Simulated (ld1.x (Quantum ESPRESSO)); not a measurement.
Rh (Z = 45): ultrasoft pseudisation with Wu–Cohen, scalar-relativistic reference atom.

The input file (ld1.x (Quantum ESPRESSO) 7.5):

```
&input
   title='Rh', zed=45., rel=1, dft='WC', iswitch=3,
   config='[Kr] 4d8.5 5s0.5 5p0',
   nld=3, rlderiv=3.35, eminld=-6.0, emaxld=5.0, deld=0.02
 /
 &inputp
   pseudotype=3, tm=.true., lloc=-2, rcloc=1.60,
   nlcc=.true.,
   which_augfun='PSQ', rmatch_augfun_nc=.true.,
   file_pseudopw='Rh.UPF', file_wfcaegen='ae.wfc', file_wfcncgen='nc.wfc', file_beta='beta', file_chi='chi', file_wfcusgen='us.wfc'
 /
6
5S  1  0   0.50   0.00  2.75  3.10  0.0
5S  1  0   0.00   2.25  2.75  3.10  0.0
4P  2  1   6.00   0.00  1.50  1.90  0.0
5P  3  1   0.00   0.00  1.50  1.90  0.0
4D  3  2   8.50   0.00  1.45  1.75  0.0
4D  3  2   0.00   2.75  1.45  1.75  0.0
 &test
   configts(1)='4p6 4d8.5 5s0.5 5p0'
 /
```

Command:

```bash
ld1.x < Rh.in > Rh.out
```

Resulting log (shortened: banner, matrices, multipoles, cross overlaps and the repeated all-electron block are left out):

```
[... start of the log left out ...]
     s(4D/4D) =  1.000000  <r> =   1.6399  <r2> =    3.4087  r(max) =   1.1541
     s(5S/5S) =  1.000000  <r> =   3.3651  <r2> =   13.2313  r(max) =   2.6667
     s(5P/5P) =  1.000000  <r> =   5.8734  <r2> =   42.6512  r(max) =   4.0789

     ------------------------ End of All-electron run ------------------------

     --------------------- Generating US pseudopotential ---------------------

      Generating local potential from pseudized AE potential:
      Matching radius rcloc =   1.6000
      Enforcing V''(0)=0 (lloc=-2)

      Local pseudo, rcloc= 1.597 Estimated cut-off energy=    12.75 Ry

      Computing core charge for nlcc:

       r > 0.67 : true rho core
       r < 0.67 : rho core = a sin(br)/r    a=  29.12  b=   3.94

      Integrated core pseudo-charge :   7.85
      Wfc-us  5S rcutus= 3.137  Estimated cut-off energy=     4.73 Ry
      Wfc-us  5S rcutus= 3.137  Estimated cut-off energy=    11.02 Ry
      Wfc-us  4P rcutus= 1.903  Estimated cut-off energy=    23.91 Ry
      Wfc-us  5P rcutus= 1.903  Estimated cut-off energy=    44.68 Ry
      Wfc-us  4D rcutus= 1.765  Estimated cut-off energy=    36.96 Ry
      Wfc-us  4D rcutus= 1.765  Estimated cut-off energy=    64.28 Ry

     Q pseudized with Bessel functions
     Expected ecutrho=     206.1385 due to l1=  2   l2=  2

 %%%%%%%%%%%%%%%%%%%%%%%%%%%%%%%%%%%%%%%%%%%%%%%%%%%%%%%%%%%%%%%%%%%%%%%%%%%%%%
     Error in routine chargeps (1):
     negative rho
 %%%%%%%%%%%%%%%%%%%%%%%%%%%%%%%%%%%%%%%%%%%%%%%%%%%%%%%%%%%%%%%%%%%%%%%%%%%%%%

     stopping ...
```

The run stopped because the spherical valence density built from the smooth waves and the augmentation charge turned negative at some radius.

The run took about 0.13 s on one core of a shared server CPU.
